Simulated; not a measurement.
The input:
Input:
```yaml
crystal:
  periodic: [false, false, false]
  atoms:
    - {symbol: O, position_ang: [-1.27463780, -0.53638971, 0.03060707]}
    - {symbol: S, position_ang: [-0.16339039, 0.49202340, 0.00116830]}
    - {symbol: F, position_ang: [1.42348318, -0.39791743, -0.02928327]}
basis:
  gaussian:
    orbitals: def2-SVPD
hamiltonian:
  xc: pbe
total_charge: -1
```

Task: What does this run give for the number of basis functions, total energy?

Result: 
```json
{
 "number_of_basis_functions": "73",
 "total_energy": "-572.6939 Eh"
}
```

A gas-phase anion may not be bound at this level; its values then depend on the basis.
